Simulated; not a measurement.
Results of a calculation; reference values are marked as such.
Question: These are the eigenvalues of the occupied orbitals of an atom or ion with whole-number occupations (eV). Level of theory: Dirac Kohn-Sham, PBE, spin-unpolarised, spherical densities, finite nucleus; Fermi nuclear charge, rms radius of each element as measured or else 0.836 A^(1/3) + 0.57 fm (a radial shooting solver on a logarithmic mesh with Libxc functionals).

orbital  eigenvalue
1s1/2     -153252.9
2s1/2     -29939.91
2p1/2     -29042.39
2p3/2     -22212.33
3s1/2     -7819.433
3p1/2     -7394.984
3p3/2     -5775.588
3d3/2     -5109.109
3d5/2     -4805.587
4s1/2     -2117.946
4p1/2     -1917.266
4p3/2     -1471.877
4d3/2     -1156.332
4d5/2     -1078.724
4f5/2     -662.9650
4f7/2     -641.0303
5s1/2     -496.2365
5p1/2     -411.4786
5p3/2     -293.2254
5d3/2     -169.4141
5d5/2     -152.1085
6s1/2      -71.9954
6p1/2      -46.1171
6p3/2      -27.6664
5f5/2      -14.8384
5f7/2      -12.1854
7s1/2       -6.0752
7p1/2       -2.3905

Which element is it, and in what charge state? The configuration may be excited. Open shells, if any, fill j = l - 1/2 first.

Answer: Z = 103, lawrencium, charge 0: Lr in [Rn] 5f14 7s2 7p1. The list shows which subshells hold electrons but not how many an open one holds; the 1s level, -5631.9 hartree, gives Z - s = 106.1 by -(Z - s)^2/2, which with screening and relativity narrows Z to a few neighbours, and the depths of the outer levels then fix element, charge and occupations together.

Cost: the run behind this took 0.21 s (wall time) on one thread of Arm Neoverse V2. The host was shared with other jobs, which can slow a run.
